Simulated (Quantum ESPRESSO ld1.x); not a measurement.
Values are calculated unless marked as measured or tabulated.
Problem. All-electron atom: Pa XVI in [Xe] 4f14 5d8. Code: ld1.x of Quantum ESPRESSO 7.5. Model: scalar-relativistic Kohn-Sham, LDA (Slater exchange, VWN5 correlation), spin-polarised, spherical densities, point nucleus; open shells are filled with parallel spins first. Some entries of the table are withheld. Estimate them.

| orbital | occ. | eigenvalue (hartree) | <1/r> (bohr^-1) | <r> (bohr) |
|---|---|---|---|---|
| 1s up | 1 | -4161.43 | 120.6 | 0.01387 |
| 1s down | 1 | -4161.43 | 120.6 | 0.01387 |
| 2s up | 1 | -782.827 | 28.39 | 0.05824 |
| 2s down | 1 | -782.811 | 28.39 | 0.05824 |
| 2p up | 3 | -654.261 | 23.81 | 0.05414 |
| 2p down | 3 | -654.246 | 23.81 | 0.05414 |
| 3s up | 1 | -204.111 | 10.47 | 0.1503 |
| 3s down | 1 | -204.102 | 10.47 | 0.1503 |
| 3p up | 3 | -168.341 | 9.180 | 0.1543 |
| 3p down | 3 | -168.331 | 9.180 | 0.1543 |
| 3d up | 5 | -136.850 | 8.531 | 0.1402 |
| 3d down | 5 | -136.837 | 8.531 | 0.1402 |
| 4s up | 1 | -58.7163 | 4.570 | 0.3257 |
| 4s down | 1 | -58.7002 | 4.570 | 0.3256 |
| 4p up | 3 | -47.0128 | 4.028 | 0.3503 |
| 4p down | 3 | -46.9966 | 4.028 | 0.3503 |
| 4d up | 5 | -35.0912 | 3.641 | 0.3635 |
| 4d down | 5 | -35.0725 | 3.642 | 0.3634 |
| 4f up | 7 | -22.3893 | 3.301 | 0.3602 |
| 4f down | 7 | -22.3693 | 3.302 | 0.3599 |
| 5s up | 1 | -20.0937 | 2.085 | 0.6712 |
| 5s down | 1 | -20.0252 | 2.088 | 0.6705 |
| 5p up | 3 | -16.3760 | (1) | 0.7465 |
| 5p down | 3 | -16.3001 | (2) | 0.7461 |
| 5d up | 5 | -12.3483 | 1.563 | 0.8466 |
| 5d down | 3 | -12.2704 | 1.563 | 0.8470 |

Solution. 
(1) 5p up <1/r> (bohr^-1): 1.822
(2) 5p down <1/r> (bohr^-1): 1.824

Timing: the run behind this took 0.88 s of wall time on one thread (processor not recorded).
